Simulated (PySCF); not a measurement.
Compound: C5H8Se.
Geometry (PBE0-D3(BJ)/def2-SVP, Å), atoms numbered from 1 in this order:
```xyz
14
C5H8Se angstrom
C      1.364   -0.662    0.051
C      1.705    0.509   -0.499
Se     0.560    1.971   -0.841
C     -1.018    1.225    0.038
C     -1.140   -0.274   -0.177
C     -0.015   -1.075    0.470
H      2.165   -1.393    0.209
H      2.740    0.706   -0.794
H     -0.963    1.474    1.109
H     -1.873    1.765   -0.393
H     -2.106   -0.611    0.235
H     -1.168   -0.483   -1.259
H     -0.098   -1.011    1.572
H     -0.154   -2.143    0.236
```

The calculation used core-valence-separated Tamm–Dancoff BHandHLYP/aug-pcX-1 (pcseg-1 on H, def2-SVPD on Se) in PySCF, non-relativistic, gas phase, PBE0-D3(BJ)/def2-SVP geometry. Absolute energies from this functional tend to lie a few eV below measured edges; no shift was applied.

The lowest roots of each edge with f over 0.003 (five at most, numbered afresh; weaker and dark ones are left out), with transition dipoles (au) in the frame of the coordinates:

```json
{"root": "1", "edge": "C", "E (eV)": "282.92", "f": "0.0588", "μx": "-0.0137", "μy": "-0.0368", "μz": "-0.0833"}
{"root": "2", "edge": "C", "E (eV)": "283.41", "f": "0.0620", "μx": "0.0189", "μy": "0.0352", "μz": "0.0857"}
{"root": "3", "edge": "C", "E (eV)": "284.87", "f": "0.0512", "μx": "-0.0696", "μy": "-0.0325", "μz": "0.0379"}
{"root": "4", "edge": "C", "E (eV)": "285.41", "f": "0.0402", "μx": "-0.0474", "μy": "0.0575", "μz": "-0.0134"}
{"root": "5", "edge": "C", "E (eV)": "285.54", "f": "0.0127", "μx": "0.0012", "μy": "0.0275", "μz": "-0.0325"}
```

Question: Molecules are fixed in this frame and the field points along y. What effective strengths 3 f cos²θ do the roots have (θ between field and μ)?

Answer: root 1 (C1): 0.028, root 2 (C2): 0.026, root 3 (C4): 0.022, root 4 (C2): 0.070, root 5 (C6): 0.016. Root 4 is the strongest. Averaged over all orientations cos²θ is 1/3, which gives f back.

 Relativistic effects, spin–orbit coupling among them, are left out although an element past zinc is present.

One conformer stands for the species.

Run time: the PySCF run behind this (14 atoms in its input) needed 45 s (wall time) on one thread of AMD EPYC, with a peak memory of 1 GiB. The host was shared with other jobs.
